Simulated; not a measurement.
Gas-phase electronic energies from the program, PBE0-D4/def2-TZVP geometries. CCSD(T)/CBS adds triple-zeta CCSD(T) − MP2 to the extrapolated MP2 energy (def2 sets, frozen cores). Functionals use def2-TZVPP. For Ge outer-core shells are correlated without core-valence functions, which leaves a few kJ/mol of doubt a bond. Scalar relativity is left out up to krypton. One conformer a species, not always the lowest.

`[F][GeH2][GeH3]` + `CBN(C)C` → `[CH3][GeH]([F])[GeH3]` + `BN(C)C`  (redistribution)

`[F][GeH2][GeH3]`:

```xyz
8

F     0.265    2.040   -1.113
Ge    0.914    0.513   -0.557
Ge   -0.889   -0.620    0.602
H     1.398   -0.213   -1.824
H     2.106    0.879    0.345
H    -1.349    0.224    1.798
H    -0.383   -1.981    1.107
H    -2.064   -0.843   -0.359
```

`CBN(C)C`:

Cartesian coordinates in Å:
```
C 0.595 -0.676 -1.965
B 0.785 0.219 -0.689
N -0.042 0.220 0.434
C 0.204 1.078 1.570
C -1.214 -0.603 0.614
H 0.519 -0.037 -2.852
H 1.494 -1.283 -2.124
H -0.264 -1.350 -1.968
H 1.718 0.978 -0.649
H 1.094 1.679 1.394
H 0.351 0.488 2.483
H -0.646 1.749 1.746
H -1.378 -1.239 -0.253
H -1.109 -1.242 1.498
H -2.106 0.017 0.761
```

`[CH3][GeH]([F])[GeH3]`:

```xyz
11

C     1.496    0.885   -0.581
Ge    0.188    0.324    0.743
F    -0.670    1.783    1.209
Ge   -1.509   -1.200   -0.088
H     0.991    1.308   -1.450
H     2.096    0.032   -0.901
H     2.154    1.639   -0.149
H     0.861   -0.169    2.040
H    -2.217   -0.580   -1.302
H    -2.544   -1.504    1.004
H    -0.846   -2.518   -0.525
```

`BN(C)C`:

Cartesian coordinates in Å:
```
B 0.443 1.478 0.339
N 0.055 0.183 0.042
C -0.930 -0.143 -0.965
C 0.593 -0.982 0.707
H 1.267 1.656 1.190
H -0.057 2.385 -0.263
H -0.498 -0.785 -1.741
H -1.299 0.770 -1.430
H -1.776 -0.682 -0.523
H 1.078 -1.653 -0.012
H 1.326 -0.677 1.451
H -0.202 -1.550 1.204
```

Is it downhill or uphill in electronic energy at CCSD(T)/CBS, and by how much? (An estimate is asked.)

The program gave: Downhill: ΔE = -0.05 eV.

What do these levels give: PBE-D4, r2SCAN-D4, ωB97M-V, B2PLYP, PBE, r2SCAN, PBE0, HF/def2-TZVPP, MP2/def2-TZVPP, SCS-MP2/def2-TZVPP, HF/def2-QZVPP, MP2/CBS(def2)? (An estimate is asked.)

The program gave: PBE-D4 0.01, r2SCAN-D4 0.00, ωB97M-V -0.01, B2PLYP -0.03, PBE 0.01, r2SCAN 0.00, PBE0 0.01, HF/def2-TZVPP -0.02, MP2/def2-TZVPP -0.08, SCS-MP2/def2-TZVPP -0.08, HF/def2-QZVPP -0.01, MP2/CBS(def2) -0.08 eV.

Largest T1 diagnostic among the species: 0.012.

Wall-clock times of runs on species here (8 to 15 atoms): PBE-D4/def2-TZVPP single point (4 runs), 1.4 to 6.5 s each on 2 to 4 threads; r2SCAN-D4/def2-TZVPP single point (4 runs), 2.7 to 10 s each on 2 to 4 threads; MP2/def2-QZVPP single point (4 runs), 4.1 to 55 s each on 2 to 4 threads, plus one NVIDIA H100 GPU for 2 of the runs; wB97M-V/def2-TZVPP single point (4 runs), 7 to 24 s each on 2 to 4 threads; PBE0-D4/def2-TZVP relaxation (4 runs), 6.5 to 59 s each on 2 to 4 threads, plus one NVIDIA H100 GPU for 2 of the runs; PBE0-D4/def2-TZVP vibrational analysis (3 runs), 56 s to 5 min each on 2 to 4 threads, plus one NVIDIA H100 GPU for one of the runs. They ran on AMD EPYC 7R13 or Arm Neoverse V2 (where recorded). Some hosts and some GPUs were shared, and the program was a development build.
